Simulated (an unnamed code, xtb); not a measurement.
One start relaxed at several levels (xtb for GFN2-xTB, else the unnamed code in def2-TZVP; the unnamed code runs restricted): C2H9ClSi2 (intended: SMILES C[SiH2][Si@@H](C)Cl), torsions set: C1-Si2-Si3-Cl5 = 60 deg, H6-C1-Si2-Si3 = 180 deg, Cl5-Si3-C4-H12 = -120 deg.

```xyz
14

C      0.6157     1.2643    -1.4993
Si    -0.7153    -0.0109    -1.2093
Si    -0.8795    -0.4144     0.9796
C      0.7575    -1.0481     1.6128
Cl    -1.3730     1.3593     1.9757
H      0.7011     1.4684    -2.5863
H      1.5839     0.8809    -1.1171
H      0.3522     2.2007    -0.9660
H     -2.0003     0.4969    -1.7115
H     -0.3641    -1.2543    -1.9106
H     -1.9233    -1.4221     1.2176
H      1.4818    -1.1029     0.7744
H      1.1442    -0.3590     2.3915
H      0.6187    -2.0588     2.0483
```
Charge 0, spin multiplicity 1.

Bonds are judged by distance (1.2 times the sum of covalent radii, 1.32 for bridging hydrogen, 1.5 where pieces are held stiffly; atoms across a flat four-ring of two O, N, S or halogen bridges, and doubly bridged s-block atoms, are not joined).

| level | first stationary point | lowering from it (kcal/mol) | final structure | point group | Cl–Si bonds (Å) | C–Si bonds (Å) | Si–Si bonds (Å) | lowest mode (cm⁻¹) | rough cost (core-s, shared machine) |
|---|---|---|---|---|---|---|---|---|---|
| GFN2-xTB | very flat minimum (lowest mode 6 cm⁻¹; its symmetry is not resolved) | 0.0 | same bonds | C1 | 2.044 | 1.903 to 1.905 | 2.323 | 6 | - |
| PBE | minimum | 0.0 | same bonds | C1 | 2.096 | 1.879 to 1.888 | 2.355 | 39 | 600 |
| PBE0 | minimum | 0.0 | same bonds | C1 | (withheld) | (withheld) | (withheld) | 39 | 1000 |

Task: Estimate the withheld PBE0 entries.

Result: 
- PBE0, Cl–Si bonds (Å): 2.080
- PBE0, C–Si bonds (Å): 1.867 to 1.876
- PBE0, Si–Si bonds (Å): 2.345

GFN2-xTB: Another start of this set ends 0.45 kcal/mol lower at this level (same bonds; that end against this one: another conformation, C–Si–Si–Cl torsions 175° against 67°; C1).
PBE, PBE0: Another start of this set ends 0.19 kcal/mol lower at this level (same bonds; that end against this one: another conformation, C–Si–Si–C torsions 174° against 64°; C1).
